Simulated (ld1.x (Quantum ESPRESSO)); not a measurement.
# gadolinium: PAW pseudisation with PBE, scalar-relativistic reference atom.

ld1.x (Quantum ESPRESSO) 7.5 input, shortened:

```
&input
   title='Gd', zed=64., rel=1, dft='PBE', iswitch=3,
   config='[Xe] 4f7 5d1 6s2 6p0'
 /
 &inputp
   pseudotype=3, lpaw=.true., tm=.true., lloc=-1, rcloc=1.55,
   nlcc=.false.,
   which_augfun='BESSEL', rmatch_augfun=0.85
 /
8
5S  1  0   2.00   0.00  2.15  2.60  0.0
6S  2  0   2.00   0.00  2.15  2.60  0.0
5P  2  1   6.00   0.00  2.05  2.50  0.0
6P  3  1   0.00   0.00  2.05  2.50  0.0
5D  3  2   1.00   0.00  2.50  2.65  0.0
5D  3  2   0.00   3.80  2.50  2.65  0.0
4F  4  3   7.00   0.00  1.05  1.35  0.0
4F  4  3   0.00  -0.30  1.05  1.35  0.0
 &test
   configts(1)='4f7 5s2 5p6 5d1 6s2 6p0'
 /
```

Results:

```json
{
 "Configuration tests": "test run stopped at test 1 of 7 (negative rho)",
 "Lowest eigenvalue of the overlap operator": "-0.18 (p channel); it is negative, so in a basis up to 400 Ry S is not positive definite and the file is unfit for use"
}
```

The ghost test of this file was not conclusive. Its overlap operator is not positive definite in a basis up to 400 Ry (lowest eigenvalue s -0.03, p -0.18), so the file is unfit for use: the generalised eigenproblem breaks down once the basis is large enough, and its test numbers describe a broken file.

Generation and tests took about 2.5 s on one core of a shared server CPU.
